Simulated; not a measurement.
`[NH2][Zn][CH2]C=O` + `CCF` → `[NH2][Zn][CH2]F` + `CCC=O`  (formal exchange of groups at a Zn–C bond)

Gas-phase electronic energies from the program, PBE0-D4/def2-TZVP geometries. CCSD(T)/CBS adds triple-zeta CCSD(T) − MP2 to the extrapolated MP2 energy (def2 sets, frozen cores). DFT in def2-TZVPP. Scalar relativity is left out up to krypton. One conformer a species, not always the lowest.

```json
{"level": "PBE-D4", "ΔE (kJ/mol)": "54.9"}
{"level": "HF/CBS(def2)", "ΔE (kJ/mol)": "58.4"}
```

**Question.** What does CCSD(T)/CBS give? (Best estimate.)

**Answer.** Computed: +55.5 kJ/mol. The listed levels differ from it by -0.6, 2.9 kJ/mol.

Largest T1 diagnostic among the species: 0.016.

CCSD(T)/CBS has its own doubt, a few kJ/mol, so smaller differences from it don't rank the levels.

Wall-clock times of runs on species here: PBE0-D4/def2-TZVP vibrational analysis (3 runs), 30 s to 2 min each. They ran on 2 to 4 threads of Arm Neoverse V2 (where recorded). Some shared hosts; development build.
